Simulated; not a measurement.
Stretching the C2–H3 bond in CH5NSi (SMILES C[Si]N) (multiplicity 1 held, fragments rigid). Energies count from the point at 1.093 Å.
Geometry at that point (charge 0, multiplicity 1):
```xyz
8

Si    -0.27696    -0.02987     0.65336
C      0.58142     1.33956    -0.37081
H      0.13316     2.31549    -0.16726
H      0.57863     1.17210    -1.45148
H      1.62575     1.40796    -0.04207
N     -0.21932    -1.29506    -0.50310
H      0.15769    -1.23076    -1.43932
H     -0.57108    -2.21853    -0.30037
```

R- and RO- levels are restricted; in cc, def2 and unpolarised 6-31G sets they are followed outwards from rest. Active spaces are followed from a long bond inwards. Levels need not reach the same state.

Correlated levels freeze the cores.

Programs: an electronic-structure code. Values without a source in brackets are computed.

R-PBE/cc-pV(T+d)Z gives 137.40 kcal/mol for the energy at R = 3.498 Å.

How do the other levels lie against it? Give each less PBE: R-r2SCAN/cc-pV(T+d)Z, R-B3LYP/cc-pV(T+d)Z, R-wB97X-V/cc-pV(T+d)Z, R-MP2/cc-pV(T+d)Z, R-CCSD(T)/cc-pV(T+d)Z, SC-NEVPT2 on CASSCF(2,2)/cc-pV(T+d)Z, FIC-MRCISD+Q on CASSCF(2,2)/cc-pV(T+d)Z.

R-r2SCAN/cc-pV(T+d)Z 8.43; R-B3LYP/cc-pV(T+d)Z 9.37; R-wB97X-V/cc-pV(T+d)Z 32.45; R-MP2/cc-pV(T+d)Z 14.01; R-CCSD(T)/cc-pV(T+d)Z -37.22; SC-NEVPT2 on CASSCF(2,2)/cc-pV(T+d)Z -26.00; FIC-MRCISD+Q on CASSCF(2,2)/cc-pV(T+d)Z -24.97 kcal/mol. 4 of 7 lie above PBE; the widest gap is to R-CCSD(T)/cc-pV(T+d)Z. That value, below both multireference levels, is a failure of the method and not the bond's true energy: on a closed-shell reference the perturbative triples overshoot at so long a bond and make the curve turn over.

Doubts at one or more of the structures used: a restricted determinant that unrestricted orbitals would lower (R-PBE/cc-pV(T+d)Z, R-r2SCAN/cc-pV(T+d)Z, R-B3LYP/cc-pV(T+d)Z, R-wB97X-V/cc-pV(T+d)Z, R-MP2/cc-pV(T+d)Z, R-CCSD(T)/cc-pV(T+d)Z); other coupled-cluster roots lie near (R-CCSD(T)/cc-pV(T+d)Z); T1 above 0.05 (R-CCSD(T)/cc-pV(T+d)Z).
